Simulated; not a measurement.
Reaction (ligand exchange at a Ge–Se bond): `[Cl][GeH2][SeH]` + `OC(F)(F)F` → `FC(F)(F)[O][GeH2][Cl]` + H₂Se

Calculated with an electronic-structure code (gas phase, PBE0-D4/def2-TZVP geometries, no zero-point term in ΔE). CCSD(T)/CBS is the MP2 limit (def2-TZVPP, def2-QZVPP) plus CCSD(T) − MP2 in def2-TZVPP, frozen cores. For Ge, Se outer-core shells are correlated without core-valence functions, which leaves a few kJ/mol of doubt a bond. Scalar relativity is left out up to krypton. One conformer a species, not always the lowest.

`[Cl][GeH2][SeH]`:

```xyz
6

Cl   -2.019    0.815    1.068
Ge   -0.250    0.443   -0.093
Se    0.534   -1.635    0.667
H    -0.668    0.399   -1.569
H     0.739    1.579    0.200
H     1.665   -1.601   -0.273
```

`OC(F)(F)F`:

Cartesian coordinates in Å:
```
O -0.044 -0.504 -0.966
C -0.090 -0.027 0.286
F 1.131 0.120 0.818
F -0.775 -0.871 1.032
F -0.679 1.175 0.349
H 0.456 0.107 -1.518
```

`FC(F)(F)[O][GeH2][Cl]`:

Z-matrix (Å, degrees):
```
C
F 1 1.329
F 1 1.335 2 107.7
F 1 1.348 2 107.5 3 -114.7
O 1 1.328 2 110.0 3 122.6
Ge 5 1.801 1 124.5 2 150.3
Cl 6 2.131 5 108.4 1 60.3
H 6 1.523 5 101.9 1 176.3
H 6 1.526 5 109.2 1 -58.3
```

H₂Se:

Z-matrix (Å, degrees):
```
Se
H 1 1.467
H 1 1.467 2 91.2
```

```tsv
species	CCSD(T)/CBS(def2) energy (Eh)
`[Cl][GeH2][SeH]`	-4938.45588
`OC(F)(F)F`	-413.21409
`FC(F)(F)[O][GeH2][Cl]`	-2949.76441
H₂Se	-2401.89790
```

Question: Work out ΔE.

Answer: ΔE = (-2949.76441) + (-2401.89790) − (-4938.45588) − (-413.21409) = 0.00766 Eh = +0.21 eV.

Largest T1 diagnostic among the species: 0.011.

Wall times of runs on species here (3 to 9 atoms): PBE0-D4/def2-TZVPP single point (4 runs), 0.56 to 3.6 s each on 2 threads, plus one NVIDIA H100 GPU for one of the runs; PBE0-D4/def2-TZVP vibrational analysis (3 runs), 4.5 s to 2.8 min each on 2 threads. The processor was AMD EPYC 7R13 (where recorded). Some hosts and some GPUs were shared, and the program was a development build.
